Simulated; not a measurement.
Bh2+, 105 electrons, occupied as [Rn] 5f14 6d4 7s1. Method: Dirac Kohn-Sham, LDA (Slater exchange, Perdew-Wang correlation), spin-unpolarised, spherical densities, point nucleus; open shells fill j = l - 1/2 first; computed with a radial shooting solver on a logarithmic mesh with Libxc functionals.

Unscreened Slater integrals over Kohn-Sham orbitals (eV). Large and small components are both included. Empty in this configuration: 6d5/2.

| integral | value |
|---|---|
| F0(6d3/2,6d3/2) | 12.804 |
| F2(6d3/2,6d3/2) | 6.7947 |
| F0(6d3/2,7s1/2) | 10.605 |
| G2(6d3/2,7s1/2) | 3.7666 |
| F0(6d3/2,5f7/2) | 15.988 |
| F2(6d3/2,5f7/2) | 4.8914 |
| G3(6d3/2,5f7/2) | 1.7242 |
| G5(6d3/2,5f7/2) | 1.3454 |
| F0(6d3/2,5f5/2) | 16.041 |
| F2(6d3/2,5f5/2) | 4.7690 |
| G1(6d3/2,5f5/2) | 1.9135 |
| G3(6d3/2,5f5/2) | 1.6048 |
| F0(6d3/2,6d5/2) | 12.400 |
| F2(6d3/2,6d5/2) | 6.5592 |
| G2(6d3/2,6d5/2) | 6.5318 |
| G4(6d3/2,6d5/2) | 4.3507 |
| F0(7s1/2,7s1/2) | 9.4966 |
| F0(7s1/2,5f7/2) | 12.023 |
| G3(7s1/2,5f7/2) | 0.59001 |
| F0(7s1/2,5f5/2) | 12.049 |
| G3(7s1/2,5f5/2) | 0.56655 |
| F0(7s1/2,6d5/2) | 10.410 |
| G2(7s1/2,6d5/2) | 4.1256 |
| F0(5f7/2,5f7/2) | 29.185 |
| F2(5f7/2,5f7/2) | 14.706 |
| F4(5f7/2,5f7/2) | 9.7223 |
| F6(5f7/2,5f7/2) | 7.1903 |
| F0(5f7/2,5f5/2) | 29.565 |
| F2(5f7/2,5f5/2) | 14.896 |
| F4(5f7/2,5f5/2) | 9.8508 |
| G2(5f7/2,5f5/2) | 14.858 |
| G4(5f7/2,5f5/2) | 9.8305 |
| G6(5f7/2,5f5/2) | 7.2730 |
| F0(5f7/2,6d5/2) | 15.138 |
| F2(5f7/2,6d5/2) | 4.3343 |
| F4(5f7/2,6d5/2) | 2.1355 |
| G1(5f7/2,6d5/2) | 1.6685 |
| G3(5f7/2,6d5/2) | 1.4121 |
| G5(5f7/2,6d5/2) | 1.1121 |
| F0(5f5/2,5f5/2) | 29.961 |
| F2(5f5/2,5f5/2) | 15.107 |
| F4(5f5/2,5f5/2) | 9.9983 |
| F0(5f5/2,6d5/2) | 15.182 |
| F2(5f5/2,6d5/2) | 4.2196 |
| F4(5f5/2,6d5/2) | 2.0481 |
| G1(5f5/2,6d5/2) | 1.5147 |
| G3(5f5/2,6d5/2) | 1.3114 |
| G5(5f5/2,6d5/2) | 1.0405 |
| F0(6d5/2,6d5/2) | 12.039 |
| F2(6d5/2,6d5/2) | 6.3874 |
| F4(6d5/2,6d5/2) | 4.2502 |

Timing: the calculation behind this took 0.23 s on one thread (processor not recorded).
